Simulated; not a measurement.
Problem. Charge is removed step by step from the 3d5/2 level of Se, starting from [Ar] 3d(3/2: 4, 5/2: 6) 4s2 4p4. Level of theory: Dirac Kohn-Sham, PBE, spin-unpolarised, spherical densities, point nucleus; open shells fill j = l - 1/2 first (a radial shooting solver on a logarithmic mesh with Libxc functionals). At the starting occupation the eigenvalue is -52.649 eV. Estimate the energy to remove one whole electron from this level, the eigenvalue at the end, and how far E(n) bends from a straight line.

Solution. Delta-SCF 63.604 eV; final eigenvalue -75.136 eV; the deviation from the straight line is -2.814 eV at 0.5 electron removed, the largest on the grid computed. Slater's transition state (half an electron removed) gives 63.461 eV. Integrating minus the eigenvalue over the occupation (Janak's theorem) gives 63.604 eV. The mean slope of the eigenvalue, de/dn, is 22.5 eV per electron.

Run times: 9 timed runs behind this needed 0.09 to 0.1 s of wall time each (median 0.09 s), on one thread (processor not recorded).
